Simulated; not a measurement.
Species: Ts I. Configuration: [Rn] 5f14 6d10 7s2 7p5 (a chosen configuration; the ground configuration is not known). Method: non-relativistic Kohn-Sham, AM05, spin-unpolarised, spherical densities, point nucleus; relativity is left out, which matters for an element this heavy; computed with a radial shooting solver on a logarithmic mesh with Libxc functionals.

Local quantities along the radius. ELF = 1/(1 + alpha^2) is the electron localisation function; alpha = (tau - tau_W)/tau_unif compares the Pauli kinetic energy density with that of the uniform gas.

```
   r/bohr * ELF (the largest magnitude, 0.999, reaches the edge; | marks zero)
0.0005919 |                                                      *
0.0008086 |                                                      *
 0.001114 |                                                      *
 0.001533 |                                                      *
 0.002112 |                                                      *
 0.002885 |                                                      *
 0.003973 |                                                      *
 0.005471 |                                                     *
 0.007475 |                                                    *
  0.01029 |                                            *
  0.01418 |                          *
  0.01952 |                  *
  0.02667 |                             *
  0.03673 |                                     *
  0.05058 |                            *
   0.0691 |                      *
  0.09516 |                                  *
    0.131 |                          *
   0.1805 |                         *
   0.2465 |                                     *
   0.3395 |              *
   0.4676 |                                   *
   0.6388 |                              *
   0.8797 |                    *
    1.211 |                                    *
    1.668 |                  *
    2.279 |                        *
    3.139 |                                          *
    4.322 |                              *
    5.905 |     *
    8.132 *
```

On this mesh the ELF has minima near r = 0.020, 0.069, 0.15, 0.34, 0.75, 1.9 bohr, which separate the shells, and maxima near 0.037 (0.70), 0.095 (0.63), 0.25 (0.70), 0.55 (0.71), 1.2 (0.68), 3.1 (0.77).

The calculation behind this took 0.21 s on one thread (processor not recorded).
